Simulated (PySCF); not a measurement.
# `C=c1ccc(=C)c(N)c1`, C$_{8}$H$_{9}$N

Molfile (atoms numbered from 1):
```
C8H9N
     RDKit          3D

 18 18  0  0  0  0  0  0  0  0999 V2000
    2.8584   -1.0178   -0.4226 C   0  0  0  0  0  0  0  0  0  0  0  0
    1.6268   -0.4648   -0.1749 C   0  0  0  0  0  0  0  0  0  0  0  0
    1.5048    0.9283    0.2497 C   0  0  0  0  0  0  0  0  0  0  0  0
    0.2888    1.4927    0.4882 C   0  0  0  0  0  0  0  0  0  0  0  0
   -0.9643    0.7634    0.3101 C   0  0  0  0  0  0  0  0  0  0  0  0
   -2.1688    1.3978    0.4540 C   0  0  0  0  0  0  0  0  0  0  0  0
   -0.8488   -0.6657   -0.0569 C   0  0  0  0  0  0  0  0  0  0  0  0
   -2.0250   -1.3893   -0.2087 N   0  0  0  0  0  0  0  0  0  0  0  0
    0.3921   -1.2188   -0.2882 C   0  0  0  0  0  0  0  0  0  0  0  0
    3.7806   -0.4228   -0.3086 H   0  0  0  0  0  0  0  0  0  0  0  0
    2.9634   -2.0693   -0.7415 H   0  0  0  0  0  0  0  0  0  0  0  0
    2.4284    1.5194    0.3679 H   0  0  0  0  0  0  0  0  0  0  0  0
    0.2152    2.5490    0.7983 H   0  0  0  0  0  0  0  0  0  0  0  0
   -2.2120    2.4627    0.7400 H   0  0  0  0  0  0  0  0  0  0  0  0
   -3.1315    0.9021    0.2475 H   0  0  0  0  0  0  0  0  0  0  0  0
   -1.9092   -2.4013   -0.3116 H   0  0  0  0  0  0  0  0  0  0  0  0
   -2.7902   -1.1408    0.4251 H   0  0  0  0  0  0  0  0  0  0  0  0
    0.4633   -2.2864   -0.5604 H   0  0  0  0  0  0  0  0  0  0  0  0
  1  2  2  0
  2  3  1  0
  3  4  2  0
  4  5  1  0
  5  6  2  0
  5  7  1  0
  7  8  1  0
  7  9  2  0
  9  2  1  0
  1 10  1  0
  1 11  1  0
  3 12  1  0
  4 13  1  0
  6 14  1  0
  6 15  1  0
  8 16  1  0
  8 17  1  0
  9 18  1  0
M  END
```

The calculation used PySCF, UKS PBE/def2-SV(P) four-point reorganisation energy, gas phase. Geometry: PBE/def2-SV(P).

Task: What is the inner reorganisation energy for hole transfer, with the ionisation energy?

Result: λ = 0.201 (surface of the oxidised species) + 0.133 (surface of the starting species) = 0.334 eV. The ionisation energy is 6.97 eV vertical and 6.77 eV adiabatic without zero-point energy; at the relaxed geometry of the oxidised species the two energies differ by 6.64 eV. Largest bond changes: C7–N8 1.389 → 1.345 Å, C7–C9 1.378 → 1.415 Å, C9–C2 1.451 → 1.423 Å, C1–C2 1.373 → 1.400 Å, C2–C3 1.462 → 1.457 Å. ⟨S²⟩ of the relaxed oxidised species 0.762.

Task: What is the inner reorganisation energy for electron transfer, with the electron affinity?

Result: λ = 0.191 (surface of the reduced species) + 0.204 (surface of the starting species) = 0.395 eV. The electron affinity is -0.08 eV vertical and 0.11 eV adiabatic without zero-point energy; at the relaxed geometry of the reduced species the two energies differ by 0.31 eV. Largest bond changes: C5–C6 1.369 → 1.412 Å, C1–C2 1.373 → 1.406 Å, C7–N8 1.389 → 1.420 Å, C3–C4 1.362 → 1.389 Å, C5–C7 1.480 → 1.457 Å. ⟨S²⟩ of the relaxed reduced species 0.757.

The highest occupied orbital of the reduced species is unbound in this basis, so its energies are rough.

The PySCF run behind this (18 atoms in its input) needed 9.9 s on one thread of Arm Neoverse V2, with a peak memory of 0.62 GiB. The host was shared, so the time is rough.
